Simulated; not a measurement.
The uranium ion U3+, configuration [Rn] 5f3. All-electron calculation, Dirac Kohn-Sham, LDA (Slater exchange, Perdew-Zunger correlation), spin-unpolarised, spherical densities, finite nucleus; open shells fill j = l - 1/2 first; Fermi nuclear charge, rms radius 5.8571 fm. Program: a radial shooting solver on a logarithmic mesh with Libxc functionals.

Radial electron density D(r) = 4 pi r^2 rho(r):

```
   r/bohr * D(r) (the largest magnitude, 177, reaches the edge; | marks zero)
 0.001772 |             *
 0.002383 |                   *
 0.003204 |                          *
 0.004307 |                                 *
 0.005791 |                                       *
 0.007723 |                                           *
  0.01038 |                                           *
  0.01396 |                                        *
  0.01877 |                                      *
  0.02524 |                                          *
  0.03393 |                                                   *
  0.04525 |                                                      *
  0.06084 |                                               *
   0.0818 |                                             *
     0.11 |                                                    *
   0.1479 |                                              *
   0.1988 |                                *
   0.2651 |                                     *
   0.3565 |                                *
   0.4793 |                *
   0.6444 |           *
   0.8663 |        *
    1.155 |    *
    1.553 |  *
    2.089 |*
    2.808 *
    3.775 *
    5.076 *
```

D(r) has 4 maxima, at r = 0.00885, 0.0421, 0.117, 0.292 bohr, and minima at 0.0180, 0.0743, 0.209 bohr, inside which lie 2.07, 10.91, 30.15 electrons.

Cost: the run behind this took 0.16 s of wall time on one thread (processor not recorded).
